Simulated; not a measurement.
Results of a calculation; reference values are marked as such.
Sr I, configuration [Kr] 5s2. Level of theory: Dirac Kohn-Sham, exchange-only B88, spin-unpolarised, spherical densities, point nucleus (a radial shooting solver on a logarithmic mesh with Libxc functionals).

Radial electron density D(r) = 4 pi r^2 rho(r):

```
   r/bohr * D(r) (the largest magnitude, 57.4, reaches the edge; | marks zero)
 0.006219 |            *
 0.007239 |               *
 0.008428 |                  *
  0.00989 |                      *
  0.01151 |                           *
   0.0134 |                               *
  0.01573 |                                    *
  0.01831 |                                        *
  0.02149 |                                           *
  0.02502 |                                             *
  0.02912 |                                             *
  0.03418 |                                           *
  0.03979 |                                         *
  0.04632 |                                       *
  0.05436 |                                     *
  0.06328 |                                      *
  0.07367 |                                         *
  0.08645 |                                              *
   0.1006 |                                                   *
   0.1181 |                                                      *
   0.1375 |                                                     *
   0.1601 |                                               *
   0.1878 |                                       *
   0.2187 |                                 *
   0.2546 |                               *
   0.2987 |                                 *
   0.3478 |                                     *
   0.4081 |                                       *
   0.4751 |                                   *
   0.5531 |                            *
   0.6491 |                  *
   0.7556 |            *
   0.8797 |        *
    1.032 |       *
    1.202 |      *
    1.399 |     *
    1.642 |    *
    1.911 |  *
    2.243 | *
    2.611 |*
     3.04 |*
    3.567 |*
    4.153 |*
    4.835 *
    5.673 *
    6.605 *
    7.689 *
    9.023 *
     10.5 *
    12.33 *
    14.35 *
```

D(r) has 3 maxima, at r = 0.0275, 0.122, 0.395 bohr, and minima at 0.0566, 0.253 bohr, inside which lie 2.08, 11.04 electrons.

Run time: the run behind this took 0.12 s on one thread (processor not recorded).
